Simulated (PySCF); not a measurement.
## Substituent effects on chemical shifts

Parent skeleton `[CH3:1][O:2][SiH:3]([SiH3:4])[C:5]#[N:6]`; one hydrogen on atom 1 is replaced by X. Hydrogens on one atom are averaged.

Computed data (PySCF): geometry: GFN2-xTB, PBE0/pcSseg-1 with gauge-including orbitals. Non-relativistic Hamiltonian, equivalent nuclei averaged, one computed conformer, no solvent model.

Referencing at the same level of theory: TMS for ¹³C (σref 186.93) and ²⁹Si (σref 349.16) and ¹H (σref 31.72); H2O for ¹⁷O (σref 336.08); NH3 for ¹⁵N (σref 267.73).

Known members:
```csv
X,C1,O2,Si3,Si4,C5,N6,H(C1),H(Si3),H(Si4)
CH2SiH3,67.6,43.7,-44.2,-115.5,125.3,365.0,3.92,5.40,3.52
OC2H5,89.2,65.0,-43.8,-114.4,128.5,360.5,5.14,5.25,3.65
vinyl,72.2,31.5,-42.4,-115.5,125.2,365.1,4.49,5.43,3.52
N=CH2,87.1,44.8,-46.0,-111.7,128.3,356.8,5.46,5.23,3.68
CONH2,63.6,1.1,-50.9,-110.5,129.2,350.7,4.48,5.72,3.52
```

Four more derivatives gave (δ, ppm):
```csv
compound,C1,O2,Si3,Si4,C5,N6,H(C1),H(Si3),H(Si4)
1,72.2,24.4,-41.6,-114.7,125.4,364.7,4.35,5.47,3.64
2,66.9,33.2,-38.3,-113.9,125.1,366.0,4.08,5.42,3.62
3,65.1,35.5,-42.5,-115.6,125.3,364.6,3.98,5.40,3.51
4,71.8,35.0,-42.9,-115.7,125.3,364.6,3.79,5.41,3.50
```

Their substituents are C2H5, CH2CN, CH3, isopropenyl. Which is which?

Answers

1: X = isopropenyl (C=C(C)CO[Si@@H]([SiH3])C#N); 2: X = CH2CN (N#CCCO[Si@H]([SiH3])C#N); 3: X = CH3 (CCO[Si@@H]([SiH3])C#N); 4: X = C2H5 (CCCO[Si@@H]([SiH3])C#N).

Experimental scales use liquid or dissolved standards, which lie at an offset from isolated H2O (liquid H2O: subtract about 36 ppm) and NH3 (liquid NH3: subtract about 20 ppm). Unscaled 15N shifts of sp2 nitrogen come out 20 to 40 ppm too high even then.

Time and hardware: 9 timed runs behind this (PBE0/pcSseg-1 NMR shielding; inputs of 16 to 20 atoms) took 26 s to 3.1 min of wall time each (median 43 s), on one thread of various AMD EPYC and Arm Neoverse processors. The hosts were shared with other jobs, which can slow a run.
